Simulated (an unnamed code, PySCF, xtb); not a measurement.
Reaction 6 R1 → P1, each structure at its B3LYP-D3(BJ)/def2-TZVP stationary point, reached from a drawn start (curvature not checked).
P1, F6H6 (SMILES F.F.F.F.F.F) (charge 0, multiplicity 1):
```xyz
12

F      2.44624    -0.02507     0.00000
H      1.98141     0.82515     0.00000
F      1.24479     2.10586     0.00000
H      0.27606     2.12843     0.00000
F     -1.20137     2.13092     0.00000
H     -1.70533     1.30328     0.00000
F     -2.44624     0.02507     0.00000
H     -1.98141    -0.82515     0.00000
F     -1.24479    -2.10586     0.00000
H     -0.27606    -2.12843     0.00000
F      1.20137    -2.13092     0.00000
H      1.70533    -1.30328     0.00000
```
R1, HF (SMILES F) (charge 0, multiplicity 1):
| atom | x (Å) | y (Å) | z (Å) |
|---|---|---|---|
| F | 0.0000 | 0.0000 | 0.4622 |
| H | 0.0000 | 0.0000 | -0.4622 |

P less R. No zero-point or thermal terms. One arrangement of each flexible species, with no search for the lowest. No counterpoise correction.

Correlated levels freeze the cores.

Run with the unnamed code with Gaussian orbitals; PySCF for the D3/D4 terms; xtb for the GFN methods. No computed number here is a measurement.

```
level                     reaction energy (eV)
------------------------  --------------------
GFN1-xTB                                -2.132
HF/aug-cc-pVQZ                          -1.308
SVWN5/def2-TZVPPD                       -3.655
PBE-D3(BJ)/def2-TZVPPD                  -2.386
B97M-V/def2-TZVPPD                      -2.058
B3LYP-D4/def2-TZVPPD                    -2.204
PBE0-D3(BJ)/def2-TZVPPD             (withheld)
CAM-B3LYP-D4/def2-TZVPPD            (withheld)
CCSD(T)/aug-cc-pVDZ                 (withheld)
```

Problem. Fill in the missing entries.

Solution. 
- PBE0-D3(BJ)/def2-TZVPPD, reaction energy (eV): -2.253
- CAM-B3LYP-D4/def2-TZVPPD, reaction energy (eV): -2.441
- CCSD(T)/aug-cc-pVDZ, reaction energy (eV): -2.032
